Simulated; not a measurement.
Reactions of C2H5ClSi, SMILES `CC[Si]Cl`.

Program: an electronic-structure code. Geometries: PBE0-D4/def2-TZVP. ΔE: electronic, gas phase. CCSD(T)/CBS adds triple-zeta CCSD(T) − MP2 to the extrapolated MP2 energy (def2 sets, frozen cores). This one scheme is used for every species. Functionals use def2-TZVPP. def2 core potentials past Kr. For I outer-core shells are correlated without core-valence functions, which leaves a few kJ/mol of doubt a bond. Each species was taken in one conformer, which may not be the lowest.

| reaction | CCSD/CBS(def2) (kcal/mol) | r2SCAN-D4 (kcal/mol) | CCSD(T)/CBS(def2) (kcal/mol) |
| --- | --- | --- | --- |
| `CC[Si]Cl` + HCl → `Cl[Si]Cl` + ethane | -34.4 | -36.1 | -34.4 |
| `CC[Si]Cl` + H–F → `CC[Si]F` + HCl | -7.4 | -7.1 | -6.7 |
| `CC[Si]Cl` + NH₃ → `CC[Si]N` + HCl | 4.9 | 5.0 | 4.9 |
| `CC[Si]Cl` + `CI` → `CC[SiH]` + `ClCI` | 53.7 | 55.2 | 53.7 |
| `CC[Si]Cl` + H₂O → `O[Si]Cl` + ethane | -38.5 | -40.1 | -38.0 |
| `CC[Si]Cl` + `S[SiH2]Cl` → `CCS[SiH2]Cl` + `[SiH]Cl` | 11.5 | 12.5 | 11.4 |
| `CC[Si]Cl` → `[SiH]Cl` + ethylene | 35.0 | 38.8 | 35.6 |

Largest T1 diagnostic: 0.014, for `O[Si]Cl`.

Wall times of runs on species here (2 to 12 atoms): PBE0-D4/def2-TZVPP single point (17 runs), 0.15 to 4.4 s each; PBE0-D4/def2-TZVP vibrational analysis (16 runs), 0.8 s to 4.2 min each. They ran on 2 to 4 threads of various AMD EPYC and Arm Neoverse processors (where recorded). Some hosts were shared, so the times are rough. The program was a development build.
